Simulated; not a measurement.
Basis-set extrapolation for CH₆AlBN₂, SMILES `C=N[BH][AlH][NH2]` (PBE0-D4/def2-TZVP geometry, frozen core, the Gaussian-basis code of the program). Multiplicity 1, RHF reference.

```tsv
	def2-TZVPP	def2-QZVPP
HF	-416.959238	-416.974893
MP2 correlation	-0.754755	-0.806538
CCSD(T) correlation	-0.830377	not run
```

Energies in hartree. Use E(X) = E(∞) + A·exp(−7.88·√X) for Hartree–Fock and E(X) = E(∞) + B·X^(−2.97) for correlation, with X = 3 and 4, and add CCSD(T) minus MP2 of the smaller set to the MP2 limit.

Problem. What is the CCSD(T) energy at the basis-set limit?

Solution. HF limit: -416.974893 + (-0.015655) × 0.13774 = -416.97705. MP2 limit: -0.806538 + (-0.051783) × 0.74074 = -0.84490. Higher-order term: -0.830377 − (-0.754755) = -0.07562. Total: -417.89757 hartree, 283.4 kJ/mol below CCSD(T)/def2-TZVPP.

Wall-clock times of runs on this molecule (11 atoms): PBE0-D4/def2-TZVPP single point, 2.2 s; PBE0-D4/def2-TZVP vibrational analysis, 1.9 min. They ran on 4 threads (processor not recorded). The program was a development build.
